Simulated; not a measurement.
Values are calculated unless marked as measured or tabulated.
Species: Ge3+. Configuration: [Ar] 3d10 4s1 (the NIST ground configuration).

Level of theory: scalar-relativistic Kohn-Sham, BLYP, spin-polarised, spherical densities, point nucleus; open shells are filled with parallel spins first (a radial shooting solver on a logarithmic mesh with Libxc functionals).

Energy parts (eV):
total: -57065.668
kinetic: 58103.870
electron-nucleus: -136540.246
Hartree: 23522.690
exchange-correlation: -2151.982

Orbitals (lengths in bohr, moments of r in powers of bohr; r(max) is where P^2 peaks):
orbital,occ.,eigenvalue (eV),r(max)
1s up,1,-10998.71,0.03073
1s down,1,-10998.62,0.03073
2s up,1,-1406.091,0.1760
2s down,1,-1406.047,0.1760
2p up,3,-1233.324,0.1411
2p down,3,-1233.274,0.1411
3s up,1,-202.2346,0.5422
3s down,1,-202.1192,0.5423
3p up,3,-149.4600,0.5428
3p down,3,-149.3219,0.5428
3d up,5,-63.1032,0.5026
3d down,5,-62.8570,0.5023
4s up,1,-41.2868,1.623
4s down,0,-40.0553,1.620
4p up,0,-30.8245,1.860
4p down,0,-29.7039,1.871

The highest occupied level is 4s up at -41.287 eV. Spin moment in Bohr magnetons: 1. The density falls to 0.001 e/bohr^3 at r = 3.03 bohr. For comparison, the ionisation energy in NIST's Atomic Spectra Database is 45.716 eV (measured). In exact Kohn-Sham theory the highest level is minus the ionisation energy, but local and semilocal functionals leave it too shallow, through self-interaction and a potential that decays too fast; potentials with the right tail come closer. Summed over all electrons, <r^2> = 14.72 bohr^2, which gives a Langevin (diamagnetic) susceptibility term of -11.7 x 10^-6 cm^3/mol.

Run on one thread of a shared host, so times are rough (Arm Neoverse N1): 0.24 s of CPU time, 0.24 s wall, 15 iterations on 2501 mesh points.
